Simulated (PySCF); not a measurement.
BeH4OSi, SMILES [OH][Be][SiH3]. Heavy atoms are numbered as in [Be:1]([OH:2])[SiH3:4]. Hydrogens are named by the atom that carries them.

Coordinates come from a B3LYP-D3(BJ)/def2-TZVP optimisation. The values are those of a single conformer.

Calculation: PBE0/def2-TZVPD run with PySCF.

Atomic charges (e), one atom of each kind:

```csv
atom,IAO,meta-Löwdin
Be1,?,1.20
O2 (OH),-1.25,-1.13
H on O2,?,0.36
Si4 (SiH3),-0.21,-0.23
H on Si4,?,-0.07
```

Q: What belongs in the gaps? (An estimate is asked for; the answer gives what the named calculation found.)

A: 
- Be1, IAO: 1.36
- H on O2, IAO: 0.39
- H on Si4, IAO: -0.10
